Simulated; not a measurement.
Species: Md4+. Configuration: [Rn] 5f11 (the NIST ground configuration). Method: scalar-relativistic Kohn-Sham, r2SCAN, spin-unpolarised, spherical densities, finite nucleus; meta-GGA in the generalised Kohn-Sham scheme; Fermi nuclear charge, rms radius 5.89 fm (estimated from 0.836 A^(1/3) + 0.57 fm); computed with a radial shooting solver on a logarithmic mesh with Libxc functionals. Some entries of the table are withheld. Estimate them.

orbital  occ.  eigenvalue (Ry)  r(max) (bohr)  <1/r> (bohr^-1)
1s          2        -10761.22       0.006774            146.7
2s          2        -2093.891        0.04153              (1)
2p          6        -1675.569        0.03659            27.27
3s          2        -547.8322         0.1184            12.66
3p          6        -433.8195         0.1236            10.61
3d         10        -348.6430         0.1017            9.710
4s          2        -150.0926         0.2626            5.542
4p          6        -112.9057         0.2852              (2)
4d         10        -80.27853         0.2877            4.276
4f         14        -47.55058         0.2462            3.932
5s          2        -37.44094         0.5344            2.558
5p          6        -25.53796         0.5984            2.172
5d         10        -14.25730         0.6648            1.834
6s          2         -8.02657          1.110            1.107
6p          6         -5.10399          1.335           0.8736
5f         11         -3.88874         0.7920            1.321

Answer. 
(1) 2s <1/r> (bohr^-1): 34.68
(2) 4p <1/r> (bohr^-1): 4.747

The calculation behind this took 0.18 s of wall time on one thread (processor not recorded).
